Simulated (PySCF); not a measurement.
Po (polonium, neutral) across methods

[Xe] 4f14 5d10 6s1 6p5, high-spin 3P determinant (an excited configuration). Computed with PySCF 2.14 in aug-cc-pVTZ-PP with ECP60MDF, with a scalar-relativistic core potential.

```
   method  E (hartree)  mean ε 6s α (eV)  mean ε 6p α (eV)  mean ε 6p β (eV)  Σ⟨r²⟩ (bohr²)   ⟨S²⟩
      LDA    -237.0656           -18.594            -6.883            -5.844          71.20  2.004
   r2SCAN    -237.4801           -19.259            -7.230            -5.719          71.11  2.017
      UHF   -236.28801           -25.854           -10.915            -7.386          73.19  2.049
     PBE0    -237.3731           -20.423            -7.963            -6.361          71.28  2.010
   PBEsol    -237.1612           -18.436            -6.800            -5.663          71.17  2.006
BHandHLYP    -237.2588           -22.231            -8.896            -6.950          71.73  2.014
      PBE    -237.3955           -18.364            -6.783            -5.652          71.37  2.006
     PW91    -237.4857           -18.418            -6.825            -5.709          71.35  2.006
```

Q: Estimate the same row for BP86.

A: E (hartree) = -237.5319; mean ε 6s α (eV) = -18.474; mean ε 6p α (eV) = -6.877; mean ε 6p β (eV) = -5.802; Σ⟨r²⟩ (bohr²) = 71.19; ⟨S²⟩ = 2.006.

Energies and moments cover only the electrons outside the core potential. Spin-orbit coupling, absent here, splits the open shell strongly.
